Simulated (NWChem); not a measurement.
Molecule: C₂H₄O₂; SMILES C1OCO1

```xyz
8

C      0.9689     0.0000     0.0000
O      0.0000    -1.0241     0.0000
C     -0.9689     0.0000     0.0000
O      0.0000     1.0241     0.0000
H      1.6075     0.0000    -0.9068
H      1.6075     0.0000     0.9068
H     -1.6075     0.0000     0.9068
H     -1.6075     0.0000    -0.9068
```
Atoms are numbered in this order, from 1.

Computed with NWChem. Pople sets run with spherical d functions. Coordinates come from a PBE0/def2-SVP optimisation. B3LYP is NWChem's, with the RPA form of VWN correlation. Atomic charges in e: unrestrained fits to the electrostatic potential beside Mulliken populations; buried atoms are poorly determined by the fit.

For level B3LYP/def2-SVP:

Mulliken O2: -0.39
Mulliken O4: -0.39

Task: How do the values read with level Hartree-Fock/6-31G* instead?

Result: 
| Property | Value |
|---|---|
| Mulliken O2 | -0.65 |
| Mulliken O4 | -0.65 |
